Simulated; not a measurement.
Basis sets compared for Li₁₉⁺. Total charge 1; singlet. Geometry PBE/def2-SVP. The program on 4 threads of Arm Neoverse V2 on a shared host; times are rough, and most runs start from earlier orbitals.

Cartesian coordinates in Å:
```
Li 2.640 -2.062 2.343
Li -1.736 0.408 -3.074
Li -2.268 -0.784 1.801
Li 0.009 -0.932 3.979
Li -0.965 -1.095 -0.801
Li -0.695 -3.250 1.125
Li 1.124 -0.442 -2.769
Li -3.511 -1.894 -1.009
Li -1.070 3.841 -1.004
Li -2.740 1.219 -0.366
Li -0.868 -3.032 -2.646
Li 1.620 -2.454 -0.615
Li 1.715 3.352 0.445
Li 2.809 0.489 -0.193
Li 0.621 -0.539 1.368
Li 1.580 2.699 -2.663
Li 2.244 1.079 2.859
Li 0.145 1.423 -0.743
Li -0.652 1.974 1.963
```

The restricted singlet is unstable towards broken spin symmetry in Hartree–Fock (as tested in another run); at PBE/def2-SVP, PBE/def2-TZVP, PBE0/def2-SVP, PBE0/def2-TZVP this wasn't settled. The structure comes from a short search, and lower isomers may exist.

```
        level  functions  energy (Eh)  HOMO (eV)  LUMO (eV)  wall time
 PBE/def2-SVP        171    -142.3085      -5.58      -5.00      5.5 s
PBE0/def2-SVP        171    -142.3796      -5.98      -4.50      6.5 s
```

Question: Estimate the rows for PBE/def2-TZVP (with forces), PBE0/def2-TZVP.

Answer: 
```
                      level  functions  energy (Eh)  HOMO (eV)  LUMO (eV)  wall time
PBE/def2-TZVP (with forces)        266    -142.4290      -5.65      -5.06        7 s
             PBE0/def2-TZVP        266    -142.5000      -6.06      -4.58       11 s
```
